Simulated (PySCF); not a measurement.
These are B3LYP-D3(BJ)/def2-TZVP (PySCF) values and carry that method's errors. All species are isolated molecules in the gas phase. B3LYP has the VWN-RPA correlation part, as in Gaussian. Delta-SCF ions had no search for a lower state. Excitations are Tamm–Dancoff values on a coarser integration grid. The basis has no diffuse functions, so Rydberg states are missing or too high.

Reference species (SMILES): `c1/c(n1)=N\[H]` (neutral, multiplicity 1).

The LUMO comes out as -2.02 eV and the S1–T1 gap (TDA) is 0.58 eV. The HOMO is -7.22 eV and the vertical ionisation energy (Delta-SCF) comes out as 9.92 eV.

Changed species: `C=NC#N`.

Q: What does the change do to the LUMO, S1–T1 gap (TDA), HOMO and vertical ionisation energy (Delta-SCF)?

A: the LUMO falls by 0.75 eV, to -2.77 eV; the S1–T1 gap (TDA) falls by 0.04 eV, to 0.54 eV; the HOMO falls by 1.12 eV, to -8.34 eV; the vertical ionisation energy (Delta-SCF) rises by 1.04 eV, to 10.96 eV.
